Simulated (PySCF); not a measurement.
F₃S, SMILES F[S+](F)F, charge +1. Atoms are numbered in the order given.

```xyz
4

F     -1.1567     0.6678    -0.2651
S      0.0000     0.0000     0.4473
F      0.0000    -1.3356    -0.2651
F      1.1567     0.6678    -0.2651
```
Charge +1, spin multiplicity 1.

The structure is a stationary point at B3LYP-D3(BJ)/def2-TZVP. The isomer is the one that the SMILES or the coordinates give; other isomers of the formula were not compared.

Computed with HF/def2-TZVPD run with PySCF.

Mulliken values depend strongly on the basis, most of all with diffuse functions as here. ESP charges are fitted to the potential on shells at 1.4 to 2.0 van der Waals radii. Atomic charges (e):

```csv
atom,Mulliken,IAO,meta-Löwdin,ESP fit
F1,-0.10,-0.39,-0.34,0.01
S2,1.31,2.17,2.02,0.97
F3,-0.10,-0.39,-0.34,0.01
F4,-0.10,-0.39,-0.34,0.01
```
